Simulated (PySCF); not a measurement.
Match the calculated data to a structure.

All candidates are C6H9N.

| technique | computed result |
| --- | --- |
| UV, strongest line | among the 6 lowest singlet transitions: S4 at 6.92 eV (179 nm, f = 0.110) [TDDFT PBE0/def2-SVPD] |
| UV, first state | lowest singlet excitation: 5.31 eV (233 nm, f = 0.002) [TDDFT PBE0/def2-SVPD] |
| Polarisability | 75.9 au [PBE0/def2-SVPD] |
| 1H NMR | chemical shifts (computed TMS as zero) by class: 7.46 (1 H), 5.70 (1 H), 5.53 (1 H), 5.29 (1 H), 4.87 (1 H), 2.63 (1 H), 2.57 (1 H), 2.07 (1 H), 1.51 (1 H) ppm [GIAO PBE0/pcSseg-1] |
| Rotational structure | rotational constants A, B, C: 6.322, 1.921, 1.644 GHz [GFN2-xTB] |
| 13C NMR | chemical shifts (computed TMS as zero) by class: 170.1 (1 C), 151.7 (1 C), 120.3 (1 C), 82.8 (1 C), 40.4 (1 C), 29.8 (1 C) ppm [GIAO PBE0/pcSseg-1] |
| Triplet | lowest triplet excitation (Tamm–Dancoff): 4.42 eV [TDA PBE0/def2-SVPD] |
| NMR, other nuclei | isotropic shieldings of nuclei other than C and H, by class: -126 (1 N) ppm [GIAO PBE0/pcSseg-1] |
| Dipole | 2.22 D [PBE0/def2-SVPD] |

Gas-phase values; electronic properties from PySCF, density fitting. Levels stand in brackets. Isolated species at its GFN2-xTB geometry (one conformer only). Each NMR value is the plain mean over a class of atoms that symmetry, rotation or inversion makes alike.

Task: Which candidate is it?
A. `C=C[C@H]1CCC=N1`
B. `C=C(C#N)C(C)C`
C. `C#C[C@@H]1CCCN1`

Result: A. It is `C=C[C@H]1CCC=N1`. Numbering: `[CH2:1]=[CH:2][C@H:3]1[CH2:4][CH2:5][CH:6]=[N:7]1`. Its formula, C6H9N, gives 3 degrees of unsaturation: 1 ring and 2 π bonds in the structure found. 6 carbons fall into 6 classes; from least to most shielded: imine carbon [C6] (170.1 ppm), alkene CH carbon [C2] (151.7 ppm), terminal =CH2 carbon [C1] (120.3 ppm), ring sp3 carbon bound to nitrogen [C3] (82.8 ppm), ring CH2 carbon [C5] (40.4 ppm), ring CH2 carbon [C4] (29.8 ppm). Hydrogen classes from least to most shielded: 1 H on an imine carbon, C6 (7.46 ppm), 1 H on an alkene CH carbon, C2 (5.70 ppm), 1 H on a terminal =CH2 carbon, C1 (5.53 ppm), 1 H on a terminal =CH2 carbon, C1 (5.29 ppm), 1 H on an sp3 carbon bound to nitrogen, C3 (4.87 ppm), 1 H on a ring CH2 carbon, C5 (2.63 ppm), 1 H on a ring CH2 carbon, C5 (2.57 ppm), 1 H on a ring CH2 carbon, C4 (2.07 ppm), 1 H on a ring CH2 carbon, C4 (1.51 ppm). The other shieldings belong to: -126 ppm, imine nitrogen [N7]. The optimised geometry has point group C1 and is an asymmetric top.

The others, at the same levels:
- `C=C(C#N)C(C)C` fails: it has 5 carbon classes against 6; its computed 13C shifts are 139.4 (1 C), 136.1 (1 C), 122.5 (1 C), 41.2 (1 C), 24.0 (2 C) ppm, 1H shifts are 6.09 (1 H), 6.07 (1 H), 2.38 (1 H), 1.24 (6 H) ppm and rotational constant A is 3.250 GHz (against 6.322 GHz).
- `C#C[C@@H]1CCCN1` fails: its computed 13C shifts are 91.4 (1 C), 77.6 (1 C), 51.1 (1 C), 46.5 (1 C), 34.6 (1 C), 24.1 (1 C) ppm, 1H shifts are 4.09 (1 H), 3.38 (1 H), 3.27 (1 H), 2.07 (1 H), 1.94 (1 H), 1.89 (1 H), 1.89 (1 H), 1.70 (1 H), 0.62 (1 H) ppm and rotational constant A is 4.551 GHz (against 6.322 GHz).

Each candidate is one conformer, not necessarily the lowest. The conformers computed, where there is a choice (atom-mapped SMILES and torsion angles):
- `[CH2:1]=[C:2]([C:3]#[N:4])[CH:5]([CH3:6])[CH3:7]`: C1–C2–C5–C6 -119°

The conformers of `C=C[C@H]1CCC=N1` and `C#C[C@@H]1CCCN1` aren't listed.

Cost: 5 timed runs behind this (inputs of 16 atoms) took 17 to 53 s of wall time each (median 36 s), on one thread of Arm Neoverse V1 or Intel Xeon at 2.7 GHz (where recorded). Of these: PBE0/pcSseg-1 NMR shielding (3 runs), 17 to 39 s each; TDDFT PBE0/def2-SVPD, 53 s. The times give a sense of scale, and aren't a controlled comparison. Some hosts were shared with other jobs.
